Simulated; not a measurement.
Results at the PBE0-D4/def2-TZVP geometry: LUMO energy (PBE0/def2-TZVPP) 1.42 eV; size of the dipole moment (B3LYP/def2-TZVPP) 1.98 D; LUMO energy (B3LYP/def2-TZVPP) 1.04 eV.

Each molecule was computed in one conformer, which needn't be the lowest.

Q: Which molecule gave them?
A. `FCC(F)(F)C(F)(F)F`
B. `OC(F)(CF)CF`
C. `CC(F)OC(F)F`
D. `F/C(=C(\F)C(F)(F)F)C(F)(F)F`

A: C. The others give `FCC(F)(F)C(F)(F)F`: 0.86, 1.92, 0.52; `OC(F)(CF)CF`: 0.84, 1.90, 0.48; `F/C(=C(\F)C(F)(F)F)C(F)(F)F`: -1.55, 0.38, -1.83.

B3LYP here is the variant with VWN-RPA as its local correlation; programs differ in this.

Wall-clock times of runs on species here: PBE0-D4/def2-TZVP vibrational analysis (4 runs), 2 to 3.9 min each. They ran on 2 to 4 threads of various AMD EPYC and Arm Neoverse processors, plus one NVIDIA H100 GPU for 2 of the runs. Shared hosts and GPUs; development build.
